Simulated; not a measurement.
Input (HSE06/def2-TZVPD):

Input:
```yaml
crystal:
  periodic: [false, false, false]
  atoms:
    - {symbol: C, position_ang: [-1.97981384, 0.31345445, 0.08106135]}
    - {symbol: C, position_ang: [-0.59520771, 0.33550821, 0.22445860]}
    - {symbol: C, position_ang: [0.41655720, -0.47129340, -0.27200996]}
    - {symbol: C, position_ang: [1.87146543, -0.19567638, -0.05193242]}
    - {symbol: H, position_ang: [-2.60393903, 1.02062362, 0.61400246]}
    - {symbol: H, position_ang: [-2.48447479, -0.44772868, -0.50777386]}
    - {symbol: H, position_ang: [-0.22722236, 1.15471460, 0.85683163]}
    - {symbol: H, position_ang: [0.16332696, -1.30682459, -0.92435528]}
    - {symbol: H, position_ang: [1.99224342, 0.62843535, 0.66328125]}
    - {symbol: H, position_ang: [2.44082811, 0.10710347, -0.95719285]}
    - {symbol: H, position_ang: [2.44123108, -1.04828114, 0.36574115]}
basis:
  gaussian:
    orbitals: def2-TZVPD
hamiltonian:
  xc: {name: HSE06}
total_charge: -1
output: {forces: true}
```

End of the output:

```
WARN dft: RAYON_NUM_THREADS=4 ignored (pool sized by the plan → 4); use --threads N
Functional definition: HSE06
integrals: 0.11 GiB planned
1053 factors; their error is unknown
integrals: 0.15 GiB planned
171 factors; integrals over basis functions are off by at most 4.9e-7 eV
mean field: 1.17 GiB planned
mean field evaluation 1: about -4250.0099 eV, gradient 5.1e1 eV
mean field evaluation 2: about -4222.7520 eV, gradient 8.9e1 eV
mean field evaluation 4: about -4256.4389 eV, gradient 9.0e0 eV
mean field evaluation 8: about -4256.6751 eV, gradient 2.3e-1 eV
mean field evaluation 16: about -4256.6590 eV, gradient 6.1e-3 eV
mean field -4256.65902952 eV, -156.4293340676 hartree, gradient 2.0e-5 eV, S^2 0.000000; 0 other end points of the search recorded, 0 dependent functions left out
the calculation of the forces begins
reference -4256.65907927 eV, -156.4293358961 hartree; 16, 16 occupied and 195, 195 virtual orbitals, 1053 factors
Total energy: -4256.65907927 eV, -156.4293358961 hartree
Atom 0 at    -1.979814     0.313454     0.081061 Å, force     0.119225    -0.012318     0.005873 eV/Å
Atom 1 at    -0.595208     0.335508     0.224459 Å, force     0.013348    -0.078034    -0.054216 eV/Å
Atom 2 at     0.416557    -0.471293    -0.272010 Å, force     0.076084     0.098010     0.052852 eV/Å
Atom 3 at     1.871465    -0.195676    -0.051932 Å, force    -0.119575    -0.034884    -0.013000 eV/Å
Atom 4 at    -2.603939     1.020624     0.614002 Å, force    -0.022923     0.046173     0.027675 eV/Å
Atom 5 at    -2.484475    -0.447729    -0.507774 Å, force    -0.028751    -0.038785    -0.028216 eV/Å
Atom 6 at    -0.227222     1.154715     0.856832 Å, force     0.011696     0.029715     0.023846 eV/Å
Atom 7 at     0.163327    -1.306825    -0.924355 Å, force    -0.010493    -0.033672    -0.027906 eV/Å
Atom 8 at     1.992243     0.628435     0.663281 Å, force    -0.002669     0.019946     0.019763 eV/Å
Atom 9 at     2.440828     0.107103    -0.957193 Å, force    -0.019642     0.004238    -0.013226 eV/Å
Atom 10 at     2.441231    -1.048281     0.365741 Å, force    -0.016300    -0.000388     0.006556 eV/Å
Dipole moment:     0.618152    -0.010490     0.036190 e Å
```
